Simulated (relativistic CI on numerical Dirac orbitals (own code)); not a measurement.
Radial Dirac CI calculation of Pm²⁺: levels, rates and radial parameters.

Command:

```sh
python run_levels.py task.json out
```

Input:

```
atom Pm  Z=61  charge=2  electrons=59
nucleus A=145  rms_radius_fm=4.9620
hamiltonian dirac-coulomb  breit=on  qed=on  c_scale=1
orbitals kli  potential=per-configuration
slater_scale 0.85
correlation p86
mixing on
configurations
  [Xe] 4f5
  [Xe] 4f4 5d
  [Xe] 4f4 6s
  [Xe] 4f3 5d2
  [Xe] 4f4 6p
  [Xe] 4f3 5d 6s
  [Xe] 4f3 6s2
  [Xe] 4f4 5f
  [Xe] 4f4 7s
  [Xe] 4f4 6d
end
```

Hardware: one thread of Neoverse-V1, on a shared host. Rates were computed among at most 200 levels.

Question: How large is the problem, and how long does it take?

Answer: 6896 determinants at the lowest M give 6896 levels; 110 SCF iterations in all; about 6.5 s of CPU and 0.28 GiB at the peak.
